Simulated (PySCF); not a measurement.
## Computed properties of H2Si2, SMILES [Si]=[SiH2]

H2Si2, SMILES [SiH2]=[Si] (connectivity only; charge and spin as stated), neutral, multiplicity 1. Geometry: TPSSh-D3(BJ)/def2-TZVP. The isomer is the one that the SMILES or the coordinates give; other isomers of the formula were not compared. Other conformers were not sampled. All values are computed for the isolated molecule unless a solvent is named; none is compared with measurement here.

**Structure.** The optimised structure has C2v symmetry. All 6 harmonic modes at TPSSh-D3(BJ)/def2-TZVP (PySCF) are real, so it is a minimum.

**Vibrations.** The strongest infrared lines (harmonic, unscaled, degenerate partners summed) lie at 2240 cm⁻¹ (56 km/mol, H 95 %), 897 cm⁻¹ (55 km/mol, H 92 %), 2216 cm⁻¹ (49 km/mol, H 98 %). The softest mode is at 246 cm⁻¹ and the zero-point energy is 9.3 kcal/mol.

**Electronic structure.** M06-2X/def2-TZVPD (PySCF) places the frontier levels at -6.63 and -2.63 eV, a gap of 4.00 eV, and gives a dipole moment of 0.12 D and a mean polarisability of 75.8 bohr³.

**Excitations.** TDA-ωB97X/def2-TZVPD (PySCF) has S1 at 0.79 eV (1571 nm, f = 0.000, dark); the most intense of the 10 singlets computed lies at 6.19 eV (f = 0.29). T1 (TDA) is at 0.33 eV, 0.46 eV under S1.

**NMR.** GIAO shifts at HF/pcSseg-2 (PySCF) (non-relativistic, atoms alike by connectivity averaged): ¹H at 12.4 ppm against TMS; ²⁹Si from 359.5 to 3046.8 ppm against TMS. The larger ²⁹Si value belongs to the Si without hydrogen. With so low an excited state, the paramagnetic part of the shielding is very large and HF, which lacks correlation, is unreliable for it, so these shifts are no estimate of measured ones.
